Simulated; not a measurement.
Co IV, configuration [Ar] 3d5 4d1 (not the ground configuration).

All-electron calculation, Dirac Kohn-Sham, LDA (Slater exchange, Perdew-Wang correlation), spin-unpolarised, spherical densities, point nucleus; open shells are shared between the two j in proportion to 2j + 1. Program: a radial shooting solver on a logarithmic mesh with Libxc functionals.

Energy parts (eV):
total: -37748.868
kinetic: 38303.157
electron-nucleus: -89391.252
Hartree: 14844.264
exchange-correlation: -1505.037

Orbitals (lengths in bohr, moments of r in powers of bohr; <r^-3> diverges for s and p1/2; r(90%) holds 90 % of the orbital's charge):
| orbital | occ. | eigenvalue (eV) | r(90%) | <r^-3> | <r^4> | small-component weight |
|---|---|---|---|---|---|---|
| 1s1/2 | 2 | -7627.706 | 0.101 | - | 0.00004666 | 9.42e-03 |
| 2s1/2 | 2 | -950.3628 | 0.397 | - | 0.01042 | 1.75e-03 |
| 2p1/2 | 2 | -832.5573 | 0.366 | - | 0.007633 | 1.73e-03 |
| 2p3/2 | 4 | -817.7765 | 0.370 | 534.0 | 0.007998 | 1.71e-03 |
| 3s1/2 | 2 | -152.4311 | 1.14 | - | 0.7151 | 3.98e-04 |
| 3p1/2 | 2 | -116.9281 | 1.21 | - | 0.9030 | 3.60e-04 |
| 3p3/2 | 4 | -114.9634 | 1.22 | 71.46 | 0.9426 | 3.54e-04 |
| 3d3/2 | 2 | -56.8426 | 1.47 | 7.453 | 2.040 | 2.61e-04 |
| 3d5/2 | 3 | -56.5984 | 1.47 | 7.320 | 2.068 | 2.59e-04 |
| 4d3/2 | 0.4 | -18.1676 | 4.65 | 0.7887 | 195.7 | 3.92e-05 |
| 4d5/2 | 0.6 | -18.1418 | 4.66 | 0.7783 | 196.8 | 3.91e-05 |

The highest occupied level is 4d5/2 at -18.142 eV. The density falls to 0.001 e/bohr^3 at r = 4.11 bohr. Summed over all electrons, <r^2> = 22.57 bohr^2, which gives a Langevin (diamagnetic) susceptibility term of -17.9 x 10^-6 cm^3/mol.

The calculation behind this took 0.12 s on one thread (processor not recorded).
